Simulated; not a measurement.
The numbers below are computed, except where a source is named.
Sr, 38 electrons, occupied as [Kr] 5s2.

Code: a radial shooting solver on a logarithmic mesh with Libxc functionals. Model: scalar-relativistic Kohn-Sham, RPBE, spin-polarised, spherical densities, point nucleus.

Energy parts (eV):
part                       energy
total                  -86525.396
kinetic                 88731.264
electron-nucleus      -208367.669
Hartree                 35973.140
exchange-correlation    -2862.132

Orbitals (lengths in bohr, moments of r in powers of bohr; r(90%) holds 90 % of the orbital's charge):
orbital  occ.  eigenvalue (eV)  r(90%)
1s          2        -15938.70  0.0701
2s          2        -2158.276   0.267
2p          6        -1917.369   0.245
3s          2        -333.9582   0.729
3p          6        -256.2210   0.757
3d         10        -128.0159   0.807
4s          2         -40.9413    1.99
4p          6         -22.8644    2.34
5s          2          -3.4847    6.50

The highest occupied level is 5s at -3.485 eV. The density falls to 0.001 e/bohr^3 at r = 5.28 bohr. For comparison, the ionisation energy in NIST's Atomic Spectra Database is 5.695 eV (measured). In exact Kohn-Sham theory the highest level is minus the ionisation energy, but local and semilocal functionals leave it too shallow, through self-interaction and a potential that decays too fast; potentials with the right tail come closer.

Cost: the run behind this needed 0.19 s on one thread (processor not recorded).
